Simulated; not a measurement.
The hassium ion Hs8+, configuration [Rn] 5f14.

Method: scalar-relativistic Kohn-Sham, BLYP, spin-polarised, spherical densities, point nucleus; computed with a radial shooting solver on a logarithmic mesh with Libxc functionals.

Energy parts (eV):
| part | energy |
|---|---|
| total | -1159553.59 |
| kinetic | 1509263.25 |
| electron-nucleus | -3058023.75 |
| Hartree | 406506.23 |
| exchange-correlation | -17299.33 |

Orbitals (lengths in bohr, moments of r in powers of bohr; r(90%) holds 90 % of the orbital's charge):
1s: occ. 2; eigenvalue (eV) -175282.2; <1/r> 173.9; r(90%) 0.0198
2s: occ. 2; eigenvalue (eV) -35140.28; <1/r> 40.93; r(90%) 0.0693
2p: occ. 6; eigenvalue (eV) -26932.63; <1/r> 29.84; r(90%) 0.0717
3s: occ. 2; eigenvalue (eV) -9389.052; <1/r> 14.66; r(90%) 0.169
3p: occ. 6; eigenvalue (eV) -7191.109; <1/r> 11.65; r(90%) 0.185
3d: occ. 10; eigenvalue (eV) -5784.892; <1/r> 10.56; r(90%) 0.175
4s: occ. 2; eigenvalue (eV) -2696.516; <1/r> 6.403; r(90%) 0.349
4p: occ. 6; eigenvalue (eV) -1985.960; <1/r> 5.268; r(90%) 0.392
4d: occ. 10; eigenvalue (eV) -1450.318; <1/r> 4.727; r(90%) 0.413
4f: occ. 14; eigenvalue (eV) -937.6595; <1/r> 4.376; r(90%) 0.408
5s: occ. 2; eigenvalue (eV) -748.1146; <1/r> 3.010; r(90%) 0.683
5p: occ. 6; eigenvalue (eV) -514.8293; <1/r> 2.479; r(90%) 0.793
5d: occ. 10; eigenvalue (eV) -323.5128; <1/r> 2.106; r(90%) 0.918
6s: occ. 2; eigenvalue (eV) -209.4634; <1/r> 1.346; r(90%) 1.41
6p: occ. 6; eigenvalue (eV) -147.9545; <1/r> 1.063; r(90%) 1.73
5f: occ. 14; eigenvalue (eV) -147.6088; <1/r> 1.647; r(90%) 1.20
6d: occ. 0; eigenvalue (eV) -97.5828; <1/r> 0.8148; r(90%) 2.23
7s: occ. 0; eigenvalue (eV) -89.2907; <1/r> 0.6462; r(90%) 2.79

The highest occupied level is 5f at -147.61 eV. For comparison, the ionisation energy in NIST's Atomic Spectra Database is 160 eV (theoretical). In exact Kohn-Sham theory the highest level is minus the ionisation energy, but local and semilocal functionals leave it too shallow, through self-interaction and a potential that decays too fast; potentials with the right tail come closer. Summed over all electrons, <r^2> = 32.69 bohr^2, which gives a Langevin (diamagnetic) susceptibility term of -25.9 x 10^-6 cm^3/mol.

Beside tabulated values, note that scalar-relativistic runs lack spin-orbit coupling.

Run time: the run behind this needed 0.43 s (wall time) on one thread (processor not recorded).
